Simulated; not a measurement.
Charge is removed step by step from the 5s level of Cs2+, starting from [Kr] 4d10 5s2 5p5. Code: a radial shooting solver on a logarithmic mesh with Libxc functionals. Model: scalar-relativistic Kohn-Sham, PBE, spin-unpolarised, spherical densities, point nucleus. At the starting occupation the eigenvalue is -42.625 eV. Estimate the energy to remove one whole electron from this level, the eigenvalue at the end, and how far E(n) bends from a straight line.

Answer. Delta-SCF 48.617 eV; final eigenvalue -54.735 eV; the deviation from the straight line is -1.514 eV at 0.5 electron removed, the largest on the grid computed. Slater's transition state (half an electron removed) gives 48.602 eV. Integrating minus the eigenvalue over the occupation (Janak's theorem) gives 48.628 eV. In this scalar-relativistic scheme the density is built from large components alone, so the theorem holds only approximately. The mean slope of the eigenvalue, de/dn, is 12.1 eV per electron.

Cost: 11 timed runs behind this took 0.16 s of wall time each, on one thread (processor not recorded).
